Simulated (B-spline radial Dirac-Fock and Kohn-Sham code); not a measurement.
## What relativity does to the binding energies of Sg⁸³⁺

System: the Sg⁸³⁺ ion, configuration [Ar] 3d5 (predicted ground configuration).

Both columns are ΔSCF binding energies of the configuration average from a radial B-spline solver: non-relativistic Hartree-Fock with a point nucleus, and Dirac-Fock with a finite nucleus and the Coulomb interaction alone, averaged over the two j levels with weights 2j+1.

| shell | Hartree-Fock (eV) | Dirac-Fock (eV) | shift (eV) | shift (%) |
| --- | --- | --- | --- | --- |
| 1s | 142459.1 | 173234.4 | +30775.28 | +21.60 |
| 2s | 31058.9 | 40058.5 | +8999.66 | +28.98 |
| 2p | 30405.6 | 33719.5 | +3313.83 | +10.90 |
| 3s | 12486.4 | 15161.3 | +2674.90 | +21.42 |
| 3p | 12187.7 | 13347.3 | +1159.61 | +9.51 |
| 3d | 11727.8 | 11890.1 | +162.30 | +1.38 |

Relativity binds 1s, 2s, 2p, 3s, 3p, 3d more strongly, among those listed most of all 2s in relative terms.

Values without a named source are computed, but for edge energies of neutral atoms, which are taken from tables.
